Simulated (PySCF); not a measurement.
Au(SPMe3)H, C3H10AuPS (singlet state).
Geometry (PBE0-D3(BJ)/def2-SVP, Å), atoms numbered from 1 in this order:
```
atom  x, y, z in Å
Au1    0.3732   -1.9939   -2.4075
S2     0.1815   -2.2064    0.0339
P3    -0.0114   -0.2415    0.3459
C4    -1.4718    0.4809   -0.4454
C5    -0.1780    0.0796    2.1222
C6     1.4096    0.7320   -0.2157
H7    -1.5608    1.5509   -0.2045
H8    -2.3622   -0.0622   -0.0991
H9    -1.3759    0.3391   -1.5320
H10   -0.2827    1.1568    2.3194
H11   -1.0610   -0.4560    2.4980
H12    0.7124   -0.3088    2.6361
H13    1.5068    0.6005   -1.3035
H14    2.3154    0.3392    0.2666
H15    1.2778    1.7960    0.0324
H16    0.4928   -1.8402   -3.9805
```

Computed, not measured: PySCF 2.14.0, PBE0-D3(BJ)/def2-SVP geometry optimisation, gas phase, def2 core potentials past Kr.

(1) Which atoms are bound to Au1, and at what distances?

(2) What is the shape at Au1?

(3) What are the other bond lengths?

(4) Give some angles away from the centre.

(5) What are the rotational constants (commonest isotopes, rigid rotor)?

## Answers

(1) 2 atoms: H16 1.585 Å, S2 2.458 Å. The nearest atom not counted as bound is H13, at 3.04 Å (others tie with it).

(2) Linear: angle 179.4°.

(3) S2–P3 1.999 Å; P3–C4, P3–C5, P3–C6 1.812 Å; C4–H7 and 8 like bonds 1.100 Å.

(4) Au1–S2–P3 94.5°, S2–P3–C4 113.7°, S2–P3–C5 109.6°, C4–P3–C5 106.5°.

(5) A = 2651, B = 593.3, C = 562.1 MHz: a near-prolate asymmetric top.

Point group: Cs (tolerance 0.08 Å). Charge 0, singlet. No PBE0-D3(BJ)/def2-SVP frequencies stand behind this structure, so it isn't proved a minimum.

Run time: the PBE0-D3(BJ)/def2-SVP geometry optimisation behind this (16 atoms in its input) took 3.8 min on one thread of AMD EPYC 7R43, with a peak memory of 0.67 GiB. The host was shared with other jobs.
